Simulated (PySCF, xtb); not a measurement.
3-methylideneoxolane (C5H8O), SMILES C=C1CCOC1.

GFN2-xTB in xtb 6.7.1 at its own geometry gives an orbital gap of 5.04 eV and a dipole moment of 1.60 D.

Geometry: PBE0-D3(BJ)/def2-SVP. Other conformers were not sampled.

### Question
What does PBE/def2-TZVP (PySCF) give? (The exact figures need the calculation; the answer reports its results.)

### Answer
gap 4.76 eV (levels -5.73 and -0.98 eV), dipole 1.12 D.
